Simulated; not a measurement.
A set of 12 reactions (redistribution), with CCSD(T)/CBS values in kJ/mol:

| reaction | ΔE |
| --- | --- |
| `BCBCl` + `CO[SiH2]O[SiH3]` → `BCB` + `CO[SiH](Cl)O[SiH3]` | -13.4 |
| `F[SiH2][InH2]` + `BC([SiH3])C#C` → `BC([SiH3])[SiH2]F` + `C#[C][InH2]` | -66.7 |
| `[OH][Al]1[CH2][CH2]1` + `[F][InH][CH2]I` → `I[CH2][Al]1[CH2][CH2]1` + `[OH][InH][F]` | 73.9 |
| `[BH2][AlH][CH2][SiH3]` + `C=CS[SiH3]` → `C=[CH][AlH][CH2][SiH3]` + `BS[SiH3]` | -176.0 |
| `CO[Si]C` + `[F][Sn][Br]` → `CO[Si]Br` + `[CH3][Sn][F]` | 20.9 |
| `C[SiH2][Al]1[CH2][SiH2]1` + `[F][Al]([F])[Cl]` → `[Cl][Al]1[CH2][SiH2]1` + `C[SiH2][Al]([F])[F]` | -5.5 |
| `COB(O)Cl` + `C[O][Zn][O]C` → `COB(Cl)OC` + `C[O][Zn][OH]` | -16.0 |
| `BBBr` + `NC[CH2][ZnH]` → `BC[CH2][ZnH]` + `NBBr` | -198.7 |
| `OC[B](Cl)[GeH3]` + `F[SiH2]Cl` → `Cl[B](Cl)[GeH3]` + `OC[SiH2]F` | 33.3 |
| `B[SiH](F)CC` + `C[N]([SiH3])[GeH3]` → `B[N](C)[GeH3]` + `CC[SiH](F)[SiH3]` | -123.3 |
| `[OH][GeH]([F])[SiH2]Cl` + `F[Si](F)([SiH3])Cl` → `[OH][GeH]([F])[SiH3]` + `F[Si](F)(Cl)[SiH2]Cl` | 2.1 |
| `[AlH2][NH][SiH3]` + `COB(O)Br` → `O[SiH2][NH][AlH2]` + `COBBr` | 15.8 |

Computed with an electronic-structure code on PBE0-D4/def2-TZVP structures; ΔE is electronic, products minus reactants. CCSD(T)/CBS is the MP2 limit (def2-TZVPP, def2-QZVPP) plus CCSD(T) − MP2 in def2-TZVPP, frozen cores. This one scheme is used for every species. DFT in def2-TZVPP. B3LYP here is the variant with VWN-RPA as its local correlation; programs differ in this. Elements past krypton have def2 core potentials. For Br, Ge, I, In, Sn outer-core shells are correlated without core-valence functions, which leaves a few kJ/mol of doubt a bond. Scalar relativity is left out up to krypton. One conformer a species, not always the lowest. Close contacts that the SMILES don't draw, and that count in the energies: Al···I 2.87 Å in `I[CH2][Al]1[CH2][CH2]1`; Zn···N 2.48 Å in `NC[CH2][ZnH]`.

Q: Give the mean, mean absolute and largest difference (level minus CCSD(T)/CBS, kJ/mol) for: PBE-D4, PBE0-D4, B3LYP-D4, ωB97X-V, B2PLYP, r2SCAN, MP2/def2-TZVPP, SCS-MP2/def2-TZVPP, HF/def2-QZVPP, MP2/def2-QZVPP, SCS-MP2/def2-QZVPP, HF/CBS(def2), MP2/CBS(def2), CCSD/CBS(def2). (Estimate.)

A: Computed: 
```csv
level,mean,mean absolute,largest
PBE-D4,1.8,8.3,26.8
PBE0-D4,2.1,5.2,19.9
B3LYP-D4,1.5,4.0,17.4
ωB97X-V,1.6,2.3,6.4
B2PLYP,0.2,2.9,8.2
r2SCAN,1.2,3.8,12.1
MP2/def2-TZVPP,-1.9,3.6,-9.1
SCS-MP2/def2-TZVPP,-0.6,2.9,-6.7
HF/def2-QZVPP,4.2,5.8,19.1
MP2/def2-QZVPP,-1.9,2.9,-10.2
SCS-MP2/def2-QZVPP,-0.6,2.3,5.5
HF/CBS(def2),4.2,5.9,19.2
MP2/CBS(def2),-1.9,2.7,-10.5
CCSD/CBS(def2),1.1,1.6,4.2
```

The largest T1 diagnostic in the set is 0.017, for `[OH][InH][F]` (customary mark 0.02).

CCSD(T)/CBS is a level of theory with its own doubt, and the functionals carry their triple-zeta basis error, so these figures describe this set and don't rank the functionals.

Wall-clock times of runs on species here (3 to 14 atoms): PBE-D4/def2-TZVPP single point (48 runs), 0.85 to 18 s each on 2 to 4 threads, plus one NVIDIA H100 GPU for one of the runs; wB97X-V/def2-TZVPP single point (48 runs), 2.5 to 31 s each on 2 to 4 threads, plus one NVIDIA H100 GPU for one of the runs; MP2/def2-QZVPP single point (40 runs), 4 to 84 s each on 2 to 4 threads, plus one NVIDIA H100 GPU for 2 of the runs; PBE0-D4/def2-TZVP vibrational analysis (36 runs), 12 s to 9.5 min each on 2 to 4 threads, plus one NVIDIA H100 GPU for one of the runs. They ran on various AMD EPYC, Arm Neoverse and Intel Xeon processors (where recorded). Some hosts and some GPUs were shared, and the program was a development build.
